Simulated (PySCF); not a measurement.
# CH7ClGeOSi

The system: CH7ClGeOSi, a small molecule; neutral, singlet. The structure, one conformer, was relaxed in the gas phase by PBE0-D3(BJ)/def2-SVP. No frequency run checks that it is a minimum.

SMILES: O[C]([SiH3])(Cl)[GeH3]

Coordinates in Å:
```
C1      0.619    0.228   -0.664
Si2    -0.613   -1.129   -0.128
Ge3     0.850    1.724    0.616
O4      0.333    0.789   -1.891
Cl5     2.262   -0.642   -0.701
H6     -0.194   -1.741    1.163
H7     -0.642   -2.148   -1.221
H8     -1.973   -0.524    0.008
H9     -0.484    2.486    0.722
H10     1.955    2.639    0.075
H11     1.231    1.137    1.983
H12     0.175    0.090   -2.540
```

Shieldings: GIAO PBE0/pcSseg-1. Shifts are against computed references at the same level: C TMS (σ 184.4 ppm), H TMS (σ 31.27 ppm), Si TMS (σ 352.0 ppm). Core levels by delta-SCF with SCAN, pcX-2 on the ionised atom and pcseg-1 elsewhere, spin-free X2C (2p3/2 is the spin-free 2p value less a third of a first-order spin-orbit splitting); from the vacuum level, for chosen atoms.

Task: Give the NMR and core-level values of the distinct atoms.

Result: 
```tsv
atoms	bonded to	σ (ppm)	δ (ppm)	core level (eV)
C1	1 Cl + 1 Ge + 1 O + 1 Si	90.1	94.3	1s 292.83
Si2	1 C + 3 H	406.0	-54.1	2p3/2 107.06
Ge3	1 C + 3 H	1520.0	-	-
O4	1 C + 1 H	230.3	-	1s 539.50
Cl5	1 C	655.1	-	2p3/2 205.43
H6 H7 H8	1 Si	27.12	4.15	-
H9 H10 H11	1 Ge	26.94	4.33	-
H12	1 O	29.49	1.77	-
```

Values are those of this one static structure, with the three H of a rotating XH3 group averaged; atoms that internal rotation interchanges would show their mean in an NMR spectrum.

Task: By CAM-B3LYP/def2-SVPD (TDDFT singlets, Tamm-Dancoff triplets, ionisation by delta-SCF), where does absorption start, and what does vertical ionisation take?

Result: The lowest singlet lies at 6.01 eV (f 0.008), the strongest of the first 6 at 7.52 eV (f 0.104), the lowest triplet at 5.39 eV; vertical ionisation takes 9.80 eV.

Shieldings and excitations lack spin-orbit coupling, which matters at and next to atoms heavier than Zn.

Time and hardware: 3 timed runs behind this (inputs of 12 atoms) took 20 s to 3 min of wall time each, on one thread of AMD EPYC 7R43. Among them: PBE0/pcSseg-1 NMR shielding, 20 s; TDDFT CAM-B3LYP/def2-SVPD, 3 min. Each time covers all that its run computed. The hosts were shared with other jobs.
